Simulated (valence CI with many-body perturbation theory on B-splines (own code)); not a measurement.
Results of a calculation; reference values are marked as such.
Sensitivity of CI+MBPT for Es LXXXVI

Level of theory: configuration interaction combined with many-body perturbation theory (CI+MBPT): four valence electrons over a frozen Dirac-Fock core [Ne], a basis of 6 s, 6 p, 5 d, 3 f, 1 g functions for each j, with the one-electron correlation potential Σ1 (screened to all orders), the two-electron term Σ2, the three-electron term Σ3, Breit, model QED; selected single and double excitations, second order for the rest, scaled by the run's own slope (own B-spline code, finite nucleus).

The last digits are not significant, and no measured levels were compared; by estimate large intervals hold to a few tenths of a per cent, small ones and those within an open d or f shell to about a per cent.

The reference run has the lowest level (3s^2 3p1/2^2) J=0 and an ionisation energy of 13814.3 eV. Its largest variational space holds 9984 state functions.

Levels are named by their leading jj configuration (3d3/2^4 stands for four electrons in 3d with j = 3/2), which in mixed levels can hold well under half, so a name can repeat and another be missing.

Changed runs:
A. hole-hole ladder in Σ2 on → off
B. scale of Σ2 1 → 0.5
C. core polarisation of operators on → off
D. scale of Σ1 1 → 0 (bad on purpose)

Excitation energies of the reference run in cm⁻¹, and shifts in cm⁻¹:

| Level | Reference | A | B | C | D |
| --- | --- | --- | --- | --- | --- |
| (3s^2 3p1/2 3p3/2) J=1 | 12170400 | -235 | -1303 | 0 | -3723 |
| (3s^2 3p1/2 3p3/2) J=2 | 12268400 | -194 | -1166 | 0 | -3716 |
| (3s 3p1/2^2 3p3/2) J=2 | 14418300 | -137 | -727 | 0 | -591 |
| (3s 3p1/2^2 3p3/2) J=1 | 14674600 | -169 | +94 | 0 | -655 |
| (3s^2 3p1/2 3d3/2) J=2 | 14740400 | -570 | -97 | 0 | -827 |
| (3s^2 3p1/2 3d3/2) J=1 | 15356800 | -423 | +3407 | 0 | -771 |
| (3s 3p1/2^2 3d3/2) J=1 | 17046300 | -495 | +783 | 0 | +2312 |
| (3s 3p1/2^2 3d3/2) J=2 | 17139300 | -492 | +929 | 0 | +2308 |
| (3s^2 3p1/2 3d5/2) J=2 | 17483800 | -573 | +1162 | 0 | -3469 |
| (3s^2 3p1/2 3d5/2) J=3 | 17513900 | -575 | +731 | 0 | -3491 |
| (3s 3p1/2^2 3d5/2) J=3 | 19737200 | -504 | +1730 | 0 | -332 |
| (3s 3p1/2^2 3d5/2) J=2 | 19909800 | -496 | +1831 | 0 | -327 |
| Ionisation energy (eV) | 13814.3 | -0.071 | -0.21 | 0 | -1.5 |

No effect on these energies: C.

Time and hardware: 5 timed runs behind this took 10 to 12 s of wall time each (median 10 s), on one thread of Intel Xeon Platinum 8559C (Emerald Rapids). The hosts were shared with other jobs, which can slow a run.
